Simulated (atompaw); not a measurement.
## molybdenum (Mo) PAW (atompaw): all-electron and pseudo phase curves

| Quantity | Value |
| --- | --- |
| Element | Mo |
| Generator | atompaw 4.2.0.5 |
| Type | PAW |
| Functional | PBE |
| Relativity | scalar-relativistic |
| Frozen core | [Ar] 3d10 |
| Valence charge | 14 |
| Reference configuration | 4s2 4p6 4d5 5s1 5p0 |
| Partial waves | 4s (bound): rc 1.65 bohr; 5s (bound): rc 2.70 bohr; 4p (bound): rc 2.15 bohr; 5p (bound, empty): rc 2.70 bohr; 4d (bound): rc 2.70 bohr; 4d channel at 0.15 Ry: rc 2.70 bohr |
| Local potential | troulliermartins scheme with l = 3 at 0 Ry, radius 2.35 bohr |
| Core correction | smooth core density matched at 2.55 bohr |
| Augmentation charge | sinc compensation charge, radius 2.00 bohr; PAW radius 2.70 bohr; waves and projectors: custom rrkj gramschmidtortho |

The phase is arctan(r·u′/u) with u = r·R(r), unwrapped; energies in Ry, scanned from -7 to 5 Ry. A pole is an energy at which the radial function vanishes at the test radius. The pseudo phase is shifted by a multiple of π to meet the all-electron one at the reference energy, and phase errors are pseudo minus all-electron; the curves can meet again beyond the range given. Levels narrower than the energy grid can be missing from the lists of poles.

```json
{"channel": "s", "radius (bohr)": "2.71", "reference energy (Ry)": "-0.30", "poles, all-electron": "-4.70, 2.29", "poles, pseudo": "-4.70, 1.98", "unbroken range about the reference energy with phases within 0.05 rad": "below 2.4", "phase error 1 Ry above the reference energy (rad)": "-0.014"}
{"channel": "p", "radius (bohr)": "2.71", "reference energy (Ry)": "-0.08", "poles, all-electron": "-2.76, 3.47", "poles, pseudo": "-2.76, 2.44", "unbroken range about the reference energy with phases within 0.05 rad": "below 0.6", "phase error 1 Ry above the reference energy (rad)": "-0.087"}
{"channel": "d", "radius (bohr)": "2.71", "reference energy (Ry)": "-0.28", "poles, all-electron": "0.17", "poles, pseudo": "0.17", "unbroken range about the reference energy with phases within 0.05 rad": "below 1.6", "phase error 1 Ry above the reference energy (rad)": "+0.004"}
```

Phases in the d channel:

```
E (Ry)  all-electron  pseudo
 -7.00         1.431   1.431
 -6.52         1.426   1.425
 -6.04         1.420   1.420
 -5.56         1.414   1.413
 -5.08         1.406   1.405
 -4.60         1.397   1.397
 -4.12         1.387   1.386
 -3.64         1.375   1.374
 -3.16         1.359   1.358
 -2.68         1.339   1.338
 -2.20         1.311   1.310
 -1.72         1.268   1.266
 -1.24         1.186   1.184
 -0.76         0.934   0.931
 -0.28        -0.921  -0.921
  0.20        -1.586  -1.586
  0.68        -1.743  -1.739
  1.16        -1.863  -1.848
  1.64        -2.034  -1.983
  2.12        -2.426  -2.222
  2.60        -3.442  -2.769
  3.08        -4.178  -3.655
  3.56        -4.432  -4.156
  4.04        -4.549  -4.369
  4.52        -4.618  -4.479
  5.00        -4.665  -4.545
```

Cost: the atompaw run behind this took 5.3 s on one thread (processor not recorded).
